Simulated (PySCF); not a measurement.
Members of one series of related molecules.

All values: PBE0/pcSseg-1 (PySCF) at GFN2-xTB geometries, gas phase, one conformer each.

**Question.** Rank by LUMO energy, highest first.
A. `[SiH3]O[C@H]1COCC[SiH2]1`
B. `C/N=C/[C@H]1[SiH2]CCOC1`
C. `[SiH3]C[C@@H]1COCC[SiH2]1`
D. `CC(=O)[C@@H]1COCC[SiH2]1`
E. `O1CC[SiH2][C@@H](C=O)C1`

**Answer.** C (0.56 eV), A (0.17 eV), B (-0.02 eV), D (-0.43 eV), E (-0.76 eV).

All values together:

```csv
SMILES,formula,μ (D),HOMO (eV),LUMO (eV),lowest IAO charge (e),highest IAO charge (e),lowest Hirshfeld charge (e),highest Hirshfeld charge (e)
[SiH3]O[C@H]1COCC[SiH2]1,C4H12O2Si2,1.20,-7.14,0.17,-0.646 (O),+0.875 (Si),-0.218 (O),+0.378 (Si)
[SiH3]C[C@@H]1COCC[SiH2]1,C5H14OSi2,0.84,-7.24,0.56,-0.556 (C),+0.729 (Si),-0.169 (C),+0.329 (Si)
CC(=O)[C@@H]1COCC[SiH2]1,C6H12O2Si,2.77,-7.03,-0.43,-0.557 (C),+0.755 (Si),-0.240 (O),+0.345 (Si)
C/N=C/[C@@H]1COCC[SiH2]1,C6H13NOSi,1.89,-7.00,-0.02,-0.561 (C),+0.751 (Si),-0.168 (C),+0.341 (Si)
O=C[C@H]1COCC[SiH2]1,C5H10O2Si,3.45,-7.09,-0.76,-0.562 (C),+0.758 (Si),-0.241 (O),+0.351 (Si)
```

Conformers: `[SiH3:1][O:2][C@H:3]1[CH2:4][O:5][CH2:6][CH2:7][SiH2:8]1` with Si1–O2–C3–C4 143°, O2–C3–C4–O5 179°, C3–C4–O5–C6 -73°, C4–O5–C6–C7 73°, O5–C6–C7–Si8 -56°; `[SiH3:1][CH2:2][C@@H:3]1[CH2:4][O:5][CH2:6][CH2:7][SiH2:8]1` with Si1–C2–C3–C4 -168°, C2–C3–C4–O5 177°, C3–C4–O5–C6 74°, C4–O5–C6–C7 -72°, O5–C6–C7–Si8 55°; `[CH3:1][C:2](=[O:3])[C@@H:4]1[CH2:5][O:6][CH2:7][CH2:8][SiH2:9]1` with C1–C2–C4–C5 -152°, C2–C4–C5–O6 -176°, C4–C5–O6–C7 74°, C5–O6–C7–C8 -73°, O6–C7–C8–Si9 57°; `[CH3:1]/[N:2]=[CH:3]/[C@@H:4]1[CH2:5][O:6][CH2:7][CH2:8][SiH2:9]1` with N2–C3–C4–C5 -141°, C3–C4–C5–O6 -178°, C4–C5–O6–C7 73°, C5–O6–C7–C8 -73°, O6–C7–C8–Si9 56°; `[O:1]=[CH:2][C@H:3]1[CH2:4][O:5][CH2:6][CH2:7][SiH2:8]1` with O1–C2–C3–C4 158°, C2–C3–C4–O5 62°, C3–C4–O5–C6 74°, C4–O5–C6–C7 -73°, O5–C6–C7–Si8 56°.

Run times: 5 timed runs behind this (PBE0/pcSseg-1 NMR shielding; inputs of 18 to 22 atoms) took 86 s to 2.9 min of wall time each (median 2 min), on one thread of Intel Xeon at 2.5 GHz. The hosts were shared with other jobs.
